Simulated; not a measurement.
A set of 12 reactions (ligand exchange), with CCSD(T)/CBS values in kJ/mol:

```csv
reaction,ΔE
`O/[C]([GaH2])=N/[SiH3]` + `[OH][SnH2][OH]` → `[OH][SnH2][O][SiH3]` + `N=[C](O)[GaH2]`,-41.6
`S[Si]Br` + `CNC` → `CN(C)[Si]Br` + H₂S,-21.0
`[AlH2][AlH][SeH]` + `NCN` → `NC[NH][AlH2]` + `[AlH2][SeH]`,-93.7
`CN([SiH3])[SiH2]Cl` + `[OH][MgH]` → `[MgH][O][SiH3]` + `CN[SiH2]Cl`,-70.2
`C[SiH](N)Cl` + HCl → `C[SiH](Cl)Cl` + NH₃,-39.3
`OC#[C][GeH3]` + `OC(O)=S` → `OC(=S)[O][GeH3]` + `C#CO`,-10.1
`N[SiH](F)Cl` + `N=C=O` → `O=C=N[SiH](F)Cl` + NH₃,-30.1
`C=C[Si@@H](O)[Si@@H](O)F` + `N[SiH2]F` → `O[SiH](F)N[SiH2]F` + `C=C[SiH2]O`,-97.4
`[NH2][Mg][Cl]` + `O[SiH3]` → `[SiH3][O][Mg][Cl]` + NH₃,-100.6
`[SiH3][SiH2][S][GeH3]` + `CO[SiH](O)F` → `CO[SiH](F)[O][GeH3]` + `[SiH3][SiH2]S`,13.3
`[BH2][GeH]1[O]C[O]1` + `NCS` → `BSCN` + `C1[O][GeH2][O]1`,-114.7
`NC#C[SiH3]` + `[BH2][AlH][OH]` → `[BH2][AlH][O][SiH3]` + `C#CN`,-62.8
```

Isolated molecules relaxed with PBE0-D4/def2-TZVP; ΔE leaves out vibrations. CBS: MP2 limit from def2 TZ/QZ plus the TZ coupled-cluster correction, frozen cores. This one scheme is used for every species. DFT in def2-TZVPP. B3LYP here is the variant with VWN-RPA as its local correlation; programs differ in this. def2 core potentials past Kr. For Br, Ga, Ge, Mg, Se, Sn outer-core shells are correlated without core-valence functions, which leaves a few kJ/mol of doubt a bond. Scalar relativity is left out up to krypton. Each species was taken in one conformer, which may not be the lowest.

Problem. Give the mean, mean absolute and largest difference (level minus CCSD(T)/CBS, kJ/mol) for: PBE-D4, r2SCAN-D4, PBE0-D4, B3LYP-D4, PBE, r2SCAN, B3LYP, HF/def2-TZVPP, MP2/def2-TZVPP, SCS-MP2/def2-TZVPP, CCSD/def2-TZVPP, HF/def2-QZVPP, SCS-MP2/def2-QZVPP, HF/CBS(def2). (An estimate is asked.)

Solution. Computed: 
```tsv
level	mean	mean absolute	largest
PBE-D4	8.9	10.3	25.7
r2SCAN-D4	1.8	4.1	-8.3
PBE0-D4	6.3	7.4	15.9
B3LYP-D4	0.1	2.7	8.8
PBE	9.0	10.5	25.1
r2SCAN	1.9	4.4	-8.2
B3LYP	0.3	4.6	-11.1
HF/def2-TZVPP	-8.0	11.5	-26.5
MP2/def2-TZVPP	-2.0	4.1	-11.8
SCS-MP2/def2-TZVPP	-3.6	4.3	-10.0
CCSD/def2-TZVPP	-1.4	3.4	-8.1
HF/def2-QZVPP	-9.3	12.7	-28.3
SCS-MP2/def2-QZVPP	-3.8	3.8	-10.5
HF/CBS(def2)	-9.4	12.8	-28.5
```

The largest T1 diagnostic in the set is 0.018, for `N=C=O` (customary mark 0.02).

CCSD(T)/CBS is a level of theory with its own doubt, and the functionals carry their triple-zeta basis error, so these figures describe this set and don't rank the functionals.

Wall-clock times of runs on species here (2 to 14 atoms): PBE-D4/def2-TZVPP single point (46 runs), 0.2 to 5.5 s each on 2 to 4 threads, plus one NVIDIA H100 GPU for 3 of the runs; r2SCAN-D4/def2-TZVPP single point (46 runs), 0.45 to 10 s each on 2 to 4 threads, plus one NVIDIA H100 GPU for 3 of the runs; MP2/def2-QZVPP single point (39 runs), 3.3 to 40 s each on 2 to 4 threads, plus one NVIDIA H100 GPU for 3 of the runs; PBE0-D4/def2-TZVP vibrational analysis (40 runs), 1.5 s to 4 min each on 2 to 4 threads, plus one NVIDIA H100 GPU for 2 of the runs. They ran on various AMD EPYC, Arm Neoverse and Intel Xeon processors (where recorded). Some hosts and some GPUs were shared, and the program was a development build.
